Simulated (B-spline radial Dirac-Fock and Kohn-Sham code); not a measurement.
These are calculated numbers from a radial finite-basis atomic code; the model is multi-electron Dirac-Fock with separately optimised hole states, Breit and Lamb-shift corrections added in first order. The model has no electron correlation.

Q: Identify the element and charge state from the binding energies below (tabulated ground configuration; the least bound level is included).

```
level  binding energy (eV)
    K               7828.1
   L1               1480.6
 L2,3               1364.0
```

A: Fe¹⁷⁺: Z = 26 with 9 electrons, [He] 2s2 2p5. The hydrogen-like estimate √(E/Ry) = 24.0 for the K level lies 2.0 below Z; the outermost level, at 1364.0 eV, fixes the charge.

Q: An atom or ion in its tabulated ground configuration has these computed binding energies (the last is its least bound level). Which is it?

```
level  binding energy (eV)
   L1              24091.7
   M1               8225.7
   M2               7876.2
   M4               6475.0
   N2               3699.3
   N3               3415.5
 N4,5               3158.1
```

A: Pa⁵⁴⁺: Z = 91 with 37 electrons, [Kr] 4d1.
